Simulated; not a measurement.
All values below come from PBE0-D3(BJ)/def2-TZVP run with an electronic-structure code. No frequencies were computed at this level.

Input:
```yaml
crystal:
  periodic: [false, false, false]
  atoms:
    - { symbol: Si, position_ang: [2.067029, -0.894875, -0.129556] }
    - { symbol: C, position_ang: [1.203051, 0.294739, -1.09959] }
    - { symbol: Si, position_ang: [-0.570949, 0.877954, -0.955722] }
    - { symbol: Si, position_ang: [-1.669822, -0.089926, 0.821618] }
    - { symbol: H, position_ang: [1.490389, -1.641882, 0.98238] }
    - { symbol: H, position_ang: [3.465596, -1.274941, -0.323912] }
    - { symbol: H, position_ang: [1.765137, 0.762902, -1.901444] }
    - { symbol: H, position_ang: [-0.606585, 2.353933, -0.849855] }
    - { symbol: H, position_ang: [-1.298579, 0.613479, -2.217867] }
    - { symbol: H, position_ang: [-2.969838, 0.526188, 1.102099] }
    - { symbol: H, position_ang: [-1.949558, -1.517431, 0.626459] }
    - { symbol: H, position_ang: [-0.925881, -0.010142, 2.085244] }
basis:
  gaussian: { orbitals: def2-tzvp }
hamiltonian:
  xc: pbe0
  dispersion: d3bj
relax:
  max_steps: 150
```

Output:

```
Functional definition: PBE0
1336 factors; their error is unknown
mean field evaluation 1: about -24779.5149 eV, gradient 5.7e1 eV
mean field evaluation 2: about -24755.9916 eV, gradient 9.2e1 eV
mean field evaluation 4: about -24787.9777 eV, gradient 4.5e0 eV
mean field evaluation 8: about -24788.0405 eV, gradient 1.5e-1 eV
mean field evaluation 16: about -24788.1391 eV, gradient 2.1e-4 eV
mean field -24788.13914461 eV, -910.9473115603 hartree, gradient 5.7e-5 eV, S^2 0.000000; 0 other end points of the search recorded, 0 dependent functions left out
reference -24788.13918433 eV, -910.9473130198 hartree; 28, 28 occupied and 162, 162 virtual orbitals, 1336 factors
relax step   1: F+E_penalty+E_count = -24788.43091888 eV  Δ(F+E_penalty+E_count) = +0.000e0 eV  max|allowed force component| = 1.350e0 eV/Å  Δτ_max = 0.0000 Å  (28 SCF iters, accepted)
these checks for a lower state are left out or cut short: starts, cluster_reference, orbital_swaps, neighbouring_geometries, increment
1336 factors; their error is unknown
mean field -24788.26553534 eV, -910.9519563340 hartree, gradient 1.4e-5 eV, S^2 0.000000; 0 other end points of the search recorded, 0 dependent functions left out
reference -24788.26557523 eV, -910.9519578000 hartree; 28, 28 occupied and 162, 162 virtual orbitals, 1336 factors
relax step   2: F+E_penalty+E_count = -24788.56090613 eV  Δ(F+E_penalty+E_count) = -1.300e-1 eV  max|allowed force component| = 5.695e-1 eV/Å  Δτ_max = 0.1177 Å  (31 SCF iters, accepted)
these checks for a lower state are left out or cut short: starts, cluster_reference, orbital_swaps, neighbouring_geometries, increment
1336 factors; their error is unknown
mean field evaluation 32: about -24788.2812 eV, gradient 1.2e-5 eV
mean field -24788.28124111 eV, -910.9525335104 hartree, gradient 1.2e-5 eV, S^2 0.000000; 0 other end points of the search recorded, 0 dependent functions left out
reference -24788.28128078 eV, -910.9525349681 hartree; 28, 28 occupied and 162, 162 virtual orbitals, 1336 factors
relax step   3: F+E_penalty+E_count = -24788.57825827 eV  Δ(F+E_penalty+E_count) = -1.735e-2 eV  max|allowed force component| = 7.601e-2 eV/Å  Δτ_max = 0.0647 Å  (31 SCF iters, accepted)
these checks for a lower state are left out or cut short: starts, cluster_reference, orbital_swaps, neighbouring_geometries, increment
1336 factors; their error is unknown
mean field -24788.28357766 eV, -910.9526193770 hartree, gradient 1.1e-5 eV, S^2 0.000000; 0 other end points of the search recorded, 0 dependent functions left out
reference -24788.28361734 eV, -910.9526208350 hartree; 28, 28 occupied and 162, 162 virtual orbitals, 1336 factors
relax step   4: F+E_penalty+E_count = -24788.58025720 eV  Δ(F+E_penalty+E_count) = -1.999e-3 eV  max|allowed force component| = 7.281e-2 eV/Å  Δτ_max = 0.0157 Å  (31 SCF iters, accepted)
these checks for a lower state are left out or cut short: starts, cluster_reference, orbital_swaps, neighbouring_geometries, increment
1336 factors; their error is unknown
mean field -24788.28411725 eV, -910.9526392067 hartree, gradient 1.1e-5 eV, S^2 0.000000; 0 other end points of the search recorded, 0 dependent functions left out
reference -24788.28415685 eV, -910.9526406617 hartree; 28, 28 occupied and 162, 162 virtual orbitals, 1336 factors
relax step   5: F+E_penalty+E_count = -24788.58190673 eV  Δ(F+E_penalty+E_count) = -1.650e-3 eV  max|allowed force component| = 1.497e-1 eV/Å  Δτ_max = 0.0797 Å  (30 SCF iters, accepted)
these checks for a lower state are left out or cut short: starts, cluster_reference, orbital_swaps, neighbouring_geometries, increment
1336 factors; their error is unknown
mean field -24788.28629852 eV, -910.9527193666 hartree, gradient 1.1e-5 eV, S^2 0.000000; 0 other end points of the search recorded, 0 dependent functions left out
reference -24788.28633814 eV, -910.9527208227 hartree; 28, 28 occupied and 162, 162 virtual orbitals, 1336 factors
relax step   6: F+E_penalty+E_count = -24788.58409659 eV  Δ(F+E_penalty+E_count) = -2.190e-3 eV  max|allowed force component| = 7.056e-2 eV/Å  Δτ_max = 0.0140 Å  (32 SCF iters, accepted)
these checks for a lower state are left out or cut short: starts, cluster_reference, orbital_swaps, neighbouring_geometries, increment
1336 factors; their error is unknown
mean field -24788.28764115 eV, -910.9527687074 hartree, gradient 1.1e-5 eV, S^2 0.000000; 0 other end points of the search recorded, 0 dependent functions left out
reference -24788.28768081 eV, -910.9527701650 hartree; 28, 28 occupied and 162, 162 virtual orbitals, 1336 factors
relax step   7: F+E_penalty+E_count = -24788.58579767 eV  Δ(F+E_penalty+E_count) = -1.701e-3 eV  max|allowed force component| = 1.960e-2 eV/Å  Δτ_max = 0.0519 Å  (29 SCF iters, accepted)
these checks for a lower state are left out or cut short: starts, cluster_reference, orbital_swaps, neighbouring_geometries, increment
1336 factors; their error is unknown
mean field evaluation 64: about -24788.2871 eV, gradient 4.7e-5 eV
mean field -24788.28714688 eV, -910.9527505434 hartree, gradient 1.1e-5 eV, S^2 0.000000; 0 other end points of the search recorded, 0 dependent functions left out
reference -24788.28718651 eV, -910.9527519997 hartree; 28, 28 occupied and 162, 162 virtual orbitals, 1336 factors
relax step   8: F+E_penalty+E_count = -24788.58619823 eV  Δ(F+E_penalty+E_count) = -4.006e-4 eV  max|allowed force component| = 4.946e-2 eV/Å  Δτ_max = 0.0861 Å  (29 SCF iters, accepted)
these checks for a lower state are left out or cut short: starts, cluster_reference, orbital_swaps, neighbouring_geometries, increment
1336 factors; their error is unknown
mean field -24788.23364551 eV, -910.9507844044 hartree, gradient 1.8e-5 eV, S^2 0.000000; 0 other end points of the search recorded, 0 dependent functions left out
reference -24788.23368509 eV, -910.9507858590 hartree; 28, 28 occupied and 162, 162 virtual orbitals, 1336 factors
relax step   9: F+E_penalty+E_count = -24788.53309068 eV  Δ(F+E_penalty+E_count) = +5.311e-2 eV  max|allowed force component| = 1.112e0 eV/Å  Δτ_max = 0.0860 Å  (28 SCF iters, rejected (line search))
these checks for a lower state are left out or cut short: starts, cluster_reference, orbital_swaps, neighbouring_geometries, increment
1336 factors; their error is unknown
mean field -24788.28758846 eV, -910.9527667709 hartree, gradient 1.1e-5 eV, S^2 0.000000; 0 other end points of the search recorded, 0 dependent functions left out
reference -24788.28762809 eV, -910.9527682275 hartree; 28, 28 occupied and 162, 162 virtual orbitals, 1336 factors
relax step  10: F+E_penalty+E_count = -24788.58649152 eV  Δ(F+E_penalty+E_count) = -2.933e-4 eV  max|allowed force component| = 5.658e-3 eV/Å  Δτ_max = 0.0065 Å  (32 SCF iters, accepted)
1336 factors; their error is unknown
mean field evaluation 96: about -24788.2876 eV, gradient 1.3e-3 eV
mean field -24788.28758846 eV, -910.9527667709 hartree, gradient 1.8e-5 eV, S^2 0.000000; 1 other end points of the search recorded, 0 dependent functions left out
reference -24788.28762809 eV, -910.9527682275 hartree; 28, 28 occupied and 162, 162 virtual orbitals, 1336 factors
Total energy: -24788.58653115 eV, -910.9637527123 hartree
Atom 0 at     1.964797    -0.867887    -0.161855 Å, force     0.002323    -0.000176    -0.001795 eV/Å
Atom 1 at     1.223642     0.298926    -1.153010 Å, force     0.000677    -0.000917    -0.000383 eV/Å
Atom 2 at    -0.508357     0.892162    -0.940283 Å, force     0.002255     0.003121    -0.002357 eV/Å
Atom 3 at    -1.613383    -0.134922     0.852411 Å, force     0.002353     0.003031    -0.003531 eV/Å
Atom 4 at     1.250754    -1.501177     0.967217 Å, force     0.002199    -0.000798    -0.000379 eV/Å
Atom 5 at     3.356496    -1.340542    -0.338516 Å, force    -0.001851     0.000752     0.000746 eV/Å
Atom 6 at     1.808074     0.724082    -1.966640 Å, force    -0.002028    -0.001047     0.002790 eV/Å
Atom 7 at    -0.545625     2.367098    -0.710871 Å, force    -0.001084    -0.001918     0.000169 eV/Å
Atom 8 at    -1.315690     0.642458    -2.171178 Å, force     0.000255     0.000240     0.000300 eV/Å
Atom 9 at    -2.998598     0.401748     0.944864 Å, force    -0.004737     0.000976     0.001313 eV/Å
Atom 10 at    -1.697110    -1.610606     0.671394 Å, force    -0.002092    -0.005658    -0.001117 eV/Å
Atom 11 at    -0.925010     0.128660     2.146320 Å, force     0.001731     0.002394     0.004242 eV/Å
Dipole moment:     0.341762    -0.184249     0.038130 e Å
```

Cost: about 100 core-seconds (a rough figure).
